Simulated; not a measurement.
`FC(F)(F)OBCl` + `BC(O)O` → `BC(O)OBCl` + `OC(F)(F)F`  (ligand exchange at a B–O bond)

Calculated with an electronic-structure code (gas phase, PBE0-D4/def2-TZVP geometries, no zero-point term in ΔE). CBS: MP2 limit from def2 TZ/QZ plus the TZ coupled-cluster correction, frozen cores. DFT in def2-TZVPP. B3LYP here is the variant with VWN-RPA as its local correlation; programs differ in this. Each species was taken in one conformer, which may not be the lowest. Close contacts that the SMILES don't draw, and that count in the energies: O···B 1.66 Å in `BC(O)O`; O···B 1.70 Å in `BC(O)OBCl`.

| level | ΔE (kJ/mol) |
| --- | --- |
| B3LYP-D4 | -9.9 |
| CCSD/def2-TZVPP | -11.0 |

(1) What does CCSD(T)/CBS give? (Estimate.)

Largest T1 diagnostic among the species: 0.013.

Answers

(1) The program gave: -10.4 kJ/mol. The listed levels differ from it by 0.5, -0.6 kJ/mol.

CCSD(T)/CBS has its own doubt, a few kJ/mol and more with outer-core shells, so smaller differences from it don't rank the levels.

Wall-clock times of runs on species here: PBE0-D4/def2-TZVP vibrational analysis (3 runs), 60 s to 1.7 min each. They ran on 2 to 4 threads of Arm Neoverse V1 (where recorded). Some shared hosts; development build.
